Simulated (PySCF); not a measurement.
GaHF₂, SMILES [F][GaH][F]. Heavy atoms are numbered as in [GaH:1]([F:3])[F:4]. Hydrogens are named by the atom that carries them.

The structure is a stationary point at ωB97X-D3(BJ)/def2-TZVP.

Calculation: PBE0/def2-TZVPD (PySCF).

Mulliken values depend strongly on the basis, most of all with diffuse functions as here. Atomic charges (e), one atom of each kind:

```csv
atom,IAO,meta-Löwdin,Mulliken
Ga1 (GaH),1.21,1.08,0.75
H on Ga1,-0.13,-0.06,-0.11
F3,-0.54,-0.51,-0.32
```
